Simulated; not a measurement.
Reaction (formal hydrolysis of a C–C bond): `FC[CH](Cl)[GeH3]` + H₂O → `OCF` + `Cl[CH2][GeH3]`

Calculated with an electronic-structure code (gas phase, PBE0-D4/def2-TZVP geometries, no zero-point term in ΔE). CCSD(T)/CBS is the MP2 limit (def2-TZVPP, def2-QZVPP) plus CCSD(T) − MP2 in def2-TZVPP, frozen cores. This one scheme is used for every species. For Ge outer-core shells are correlated without core-valence functions, which leaves a few kJ/mol of doubt a bond. Scalar relativity is left out up to krypton. Each species was taken in one conformer, which may not be the lowest.

```json
{"species": "`FC[CH](Cl)[GeH3]`", "HF/def2-TZVPP energy (Eh)": "-2713.60244"}
{"species": "H₂O", "HF/def2-TZVPP energy (Eh)": "-76.06237"}
{"species": "`OCF`", "HF/def2-TZVPP energy (Eh)": "-214.00474"}
{"species": "`Cl[CH2][GeH3]`", "HF/def2-TZVPP energy (Eh)": "-2575.66097"}
```

Q: Work out ΔE.

A: ΔE = (-214.00474) + (-2575.66097) − (-2713.60244) − (-76.06237) = -0.00090 Eh = -0.6 kcal/mol. CCSD(T)/CBS gives +6.0 kcal/mol.

Largest T1 diagnostic among the species: 0.011.

The D4 term adds +2.1 kcal/mol with B3LYP and +1.2 kcal/mol with PBE0; it sums over pairs of atoms, weighted by their polarisabilities, and B3LYP, whose exchange is more repulsive, gets the larger term. In def2-TZVPP, CCSD(T) changes the Hartree–Fock value by +5.2 kcal/mol (the triples alone add +0.6 kcal/mol) and MP2 changes it by +6.6 kcal/mol.

B3LYP here is the variant with VWN-RPA as its local correlation; programs differ in this.

Wall times of runs on species here (3 to 8 atoms): CCSD(T)/def2-QZVPP single point, 1.4 s; PBE0-D4/def2-TZVP vibrational analysis (3 runs), 0.8 to 99 s each. They ran on 2 threads of Arm Neoverse V1 (where recorded). Some hosts were shared, so the times are rough. The program was a development build.
